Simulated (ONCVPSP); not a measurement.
# PBE ONCV dataset for titanium (Ti), scalar-relativistic all-electron reference.

titanium (Ti), optimised norm-conserving Vanderbilt (ONCV), made with ONCVPSP 4.0.1 (PBE, scalar-relativistic). Core [Ar], reference 3d1 (charge +3). Waves: s scattering state at 0.18 Ha: rc 1.35 bohr, ncon 5, nbas 9, qcut 4.8 1/bohr, 2 projectors, debl 0.8 Ha; p scattering state at 0.45 Ha: rc 1.70 bohr, ncon 5, nbas 9, qcut 4.1 1/bohr, 2 projectors, debl 3.1 Ha; 3d: rc 1.70 bohr, ncon 3, nbas 8, qcut 7.7 1/bohr, 2 projectors, debl 2.8 Ha. Local part: polynomial inside 1.35 bohr (lpopt 5, dvloc0 6 Ha). Core correction: Teter function, fcfact 2.5, rcfact 1.3.

All-electron outer shells of the reference configuration (PBE, scalar-relativistic, ld1.x):

```csv
shell,level (eV),outermost node (bohr),outermost maximum (bohr)
3d,-34.69,–,0.92
```

Problem. Does this generation succeed?

Solution. No. ONCVPSP 4.0.1 stopped with "optimize: ERROR ps0norm > uunorm, code will stop": the continuity conditions at rc already need more norm inside rc than the all-electron wave has, so norm conservation cannot be met. It happened in the s channel.

Timing: the ONCVPSP run behind this lasted 0.57 s of wall time on one thread (processor not recorded).
